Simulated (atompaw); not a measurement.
**radium (Ra) PAW (atompaw): all-electron and pseudo phase curves**

atompaw 4.2.0.5 input, output lines left out:

```
Ra 88
GGA-PBE scalarrelativistic loggrid 2001 logderivrange -5 5 251
7 7 6 4 0 0
7 1 0
6 2 0
0 0 0
c
c
c
c
c
v
v
c
c
c
c
v
v
c
c
c
v
c
2
3.00 2.55 2.65 2.35
n
n
y
0.25
n
custom polynom vanderbiltortho besselshape
bessel
2.35
3.00
3.00
3.00
3.00
3.00
```

The phase is arctan(r·u′/u) with u = r·R(r), unwrapped; energies in Ry, scanned from -5 to 5 Ry. A pole is an energy at which the radial function vanishes at the test radius. The pseudo phase is shifted by a multiple of π to meet the all-electron one at the reference energy, and phase errors are pseudo minus all-electron; the curves can meet again beyond the range given. Levels narrower than the energy grid can be missing from the lists of poles.

| channel | radius (bohr) | reference energy (Ry) | poles, all-electron | poles, pseudo | unbroken range about the reference energy with phases within 0.05 rad | phase error 1 Ry above the reference energy (rad) |
| --- | --- | --- | --- | --- | --- | --- |
| s | 3.02 | -0.24 | -2.42, 3.40 | -2.42, 3.08 | below 3.9 | -0.015 |
| p | 3.02 | -0.07 | -0.77 | -0.77, 4.79 | the whole range | -0.001 |
| d | 3.02 | -0.10 | 1.43 | 1.43 | the whole range | -0.000 |

Phases in the p channel:

| E (Ry) | all-electron | pseudo |
| --- | --- | --- |
| -5.00 | 1.405 | 1.405 |
| -4.76 | 1.399 | 1.399 |
| -4.52 | 1.393 | 1.393 |
| -4.28 | 1.387 | 1.386 |
| -4.04 | 1.379 | 1.379 |
| -3.80 | 1.369 | 1.369 |
| -3.56 | 1.359 | 1.359 |
| -3.32 | 1.346 | 1.346 |
| -3.08 | 1.330 | 1.330 |
| -2.84 | 1.310 | 1.310 |
| -2.60 | 1.283 | 1.283 |
| -2.36 | 1.244 | 1.244 |
| -2.12 | 1.182 | 1.182 |
| -1.88 | 1.062 | 1.061 |
| -1.64 | 0.728 | 0.728 |
| -1.40 | -0.486 | -0.486 |
| -1.16 | -1.285 | -1.285 |
| -0.92 | -1.502 | -1.502 |
| -0.68 | -1.599 | -1.599 |
| -0.44 | -1.659 | -1.659 |
| -0.20 | -1.706 | -1.706 |
| 0.04 | -1.747 | -1.747 |
| 0.28 | -1.789 | -1.789 |
| 0.52 | -1.836 | -1.836 |
| 0.76 | -1.894 | -1.894 |
| 1.00 | -1.972 | -1.973 |
| 1.24 | -2.089 | -2.092 |
| 1.48 | -2.285 | -2.293 |
| 1.72 | -2.647 | -2.671 |
| 1.96 | -3.248 | -3.295 |
| 2.20 | -3.817 | -3.860 |
| 2.44 | -4.143 | -4.175 |
| 2.68 | -4.320 | -4.344 |
| 2.92 | -4.426 | -4.447 |
| 3.16 | -4.496 | -4.514 |
| 3.40 | -4.546 | -4.563 |
| 3.64 | -4.584 | -4.601 |
| 3.88 | -4.613 | -4.631 |
| 4.12 | -4.638 | -4.656 |
| 4.36 | -4.658 | -4.678 |
| 4.60 | -4.676 | -4.698 |
| 4.84 | -4.692 | -4.716 |

Cost: the atompaw run behind this took 14 s of wall time on one thread (processor not recorded).
